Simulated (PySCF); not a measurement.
The multiplicity was assumed; other spin states weren't computed.

# C6F13 with the pieces (SMILES) F[C](F)C(F)(F)C(F)(F)C(F)(F)C(F)(F)C(F)(F)F (charge 0, multiplicity 2)

All values below come from CAM-B3LYP-D3(BJ)/def2-SVP // PBE0-D3(BJ)/def2-SVP run with PySCF.

```json
{
 "highest_occupied_spin_orbital": "-8.93 eV",
 "dipole_moment": "0.33 D",
 "total_energy": "-41496.55 eV",
 "cost": "very roughly 22 core-minutes"
}
```

```xyz
19

F      3.0052     1.3012     0.7352
C      3.0040     0.3613    -0.1769
F      3.0301     0.8351    -1.3954
C      2.0626    -0.7955     0.0731
F      2.5437    -1.4951     1.1145
F      2.0520    -1.5690    -1.0172
C      0.5849    -0.4776     0.4597
F     -0.0163    -1.6500     0.6971
F      0.5948     0.2477     1.5828
C     -0.2269     0.2729    -0.6169
F     -0.3720    -0.5155    -1.6814
F      0.4742     1.3639    -0.9713
C     -1.6297     0.7998    -0.1959
F     -2.1687     1.3203    -1.3044
F     -1.4716     1.7684     0.7082
C     -2.6397    -0.2256     0.3724
F     -2.2976    -0.5753     1.6024
F     -2.6924    -1.3039    -0.3936
F     -3.8367     0.3367     0.4078
```
Charge 0, spin multiplicity 2.
